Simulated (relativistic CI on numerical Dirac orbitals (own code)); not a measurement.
**One change at a time: No50+**

Base calculation: Dirac-Coulomb-Breit CI, KLI orbitals optimised for each configuration, a model potential for QED, unscaled Slater integrals.

Configurations in the expansion (outside the closed core [Ar] 3d10): 4s2 4p6 4d10 4f6, 4s2 4p6 4d9 4f7, 4s2 4p6 4d10 4f5 5s, 4s2 4p5 4d10 4f7, 4s2 4p6 4d10 4f5 5p, 4s2 4p6 4d10 4f4 5s2, 4s 4p6 4d10 4f7, 4p6 4d10 4f8, 4s2 4p6 4d10 4f5 6s, 4s2 4p5 4d10 4f5 5s2, 4s2 4p6 4d10 4f5 7s. Levels of other configurations are missing.

Variants: (1) P86 correlation estimate; (2) QED terms removed; (3) only the first configuration. Shifts of the energy above 4s2 4p6 4d10 4f6 3P_0, in cm⁻¹, for the lowest level and the first level of each name with at least 55 % of one term (blank where a level changes its place among those of its configuration and J or its character, or is not in the variant):

```csv
Level,Base,Δ(1),Δ(2),Δ(3)
4s2 4p6 4d10 4f6 3P_0,0,0,0,0
4s2 4p6 4d10 4f6 7F_0,349002,0,-1324,-238
4s2 4p6 4d10 4f6 5D_0,522867,+1,-1499,+1351
4s2 4p6 4d10 4f6 3O_11,629711,-1,-1971,-1748
```

At this charge energies of transitions that change n are usually good to better than 1 %, and those within a shell (Δn = 0) to a few per cent.

Ionisation energy from the two ground configurations alone: base 2759.67 eV; P86 correlation estimate 2761.98 eV. The NIST ASD value (theoretical) is 2680 eV. The gap of more than 2 % comes from missing correlation, or from a tabulated value that is itself an estimate.

LS names give the leading component of a level, which can be under half, so a name can repeat, a term be missing and a line seem to break the LS rules.

Run times: 4 timed runs behind this needed 0.37 to 15 s of wall time each, on one thread (processor not recorded).
